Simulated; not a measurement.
Start from `BB(C)OC` and change one atom or group to get `BB(C)C`.

PBE0-D4/def2-TZVP geometries, multiplicity 1. Each molecule was computed in one conformer, which needn't be the lowest.

```
                                        property  `BB(C)OC`
           HOMO energy (ωB97M-V/def2-TZVPP) / eV      -9.83
            HOMO–LUMO gap (PBE0/def2-TZVPP) / eV       5.79
         HOMO–LUMO gap (ωB97M-V/def2-TZVPP) / eV      10.03
           LUMO energy (ωB97M-V/def2-TZVPP) / eV       0.20
             HOMO energy (B3LYP/def2-TZVPP) / eV      -7.36
size of the dipole moment (B3LYP/def2-TZVPP) / D       1.03
```

Question: Give the same properties after the change, and the shifts. (Estimate.)

Answer: The calculation gave: 
| property | `BB(C)C` | shift |
| --- | --- | --- |
| HOMO energy (ωB97M-V/def2-TZVPP) / eV | -9.95 | -0.12 |
| HOMO–LUMO gap (PBE0/def2-TZVPP) / eV | 6.22 | 0.43 |
| HOMO–LUMO gap (ωB97M-V/def2-TZVPP) / eV | 10.38 | 0.35 |
| LUMO energy (ωB97M-V/def2-TZVPP) / eV | 0.43 | 0.23 |
| HOMO energy (B3LYP/def2-TZVPP) / eV | -7.51 | -0.15 |
| size of the dipole moment (B3LYP/def2-TZVPP) / D | 0.69 | -0.34 |

With PBE0 the HOMO falls by 0.12 eV and the LUMO rises by 0.31 eV, so the gap widens by about 0.43 eV. PBE moves the HOMO by -0.16 eV and ωB97M-V by -0.12 eV. Dipoles are sizes alone; their direction can turn.

B3LYP here is the variant with VWN-RPA as its local correlation; programs differ in this.

Positive LUMOs are unbound, so they and the gaps depend on the basis.

Wall-clock times of runs on species here (12 to 13 atoms): PBE0-D4/def2-TZVPP single point (2 runs), 2.7 to 4.5 s each on 2 to 4 threads; B97M-V/def2-TZVPP single point, 9.5 s on 2 threads; PBE0-D4/def2-TZVP relaxation (2 runs), 22 to 86 s each on 2 to 4 threads; PBE0-D4/def2-TZVP vibrational analysis, 2.4 min on 2 threads. They ran on Arm Neoverse N1 or Arm Neoverse V2. The hosts were shared, so the times are rough. The program was a development build.
